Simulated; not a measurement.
InCl2(CN) (InCNCl2), relaxed as a singlet with RKS PBE0-D4/def2-SVP, starting from the GFN2-xTB geometry. Force threshold 0.02 eV/Å.

In the def2 sets In takes a core potential; there is no spin–orbit coupling.

Start:

Cartesian coordinates in Å:
```
In -0.044 0.586 -0.252
Cl -1.338 0.946 -2.109
Cl 1.107 2.344 0.663
C 0.097 -1.414 0.626
N 0.179 -2.461 1.072
```

| step | energy (eV) | largest force component (eV/Å) | SCF passes |
| --- | --- | --- | --- |
| 1 | -32727.0284 | 3.176 | 25 |
| 2 | -32727.1041 | 0.660 | 32 |
| 3 | -32727.1109 | 0.026 | 31 |
| 4 | -32727.1109 | 0.006 | 25 |

Force components are those of the run's own axes.

End:

```xyz
5

In   -0.0400    0.5470   -0.2383
Cl   -1.3465    0.9282   -2.1116
Cl    1.1142    2.3318    0.6801
C     0.0965   -1.3723    0.6048
N     0.1757   -2.4346    1.0651
```

By distances, no bond broke or formed. The bond that changes most is In1–C4, from 2.19 to 2.10 Å (atoms count from 1).

No frequencies were taken in this run, so the end may be a saddle point.

Run time 7 s (4 threads of Arm Neoverse V2 on a shared host).
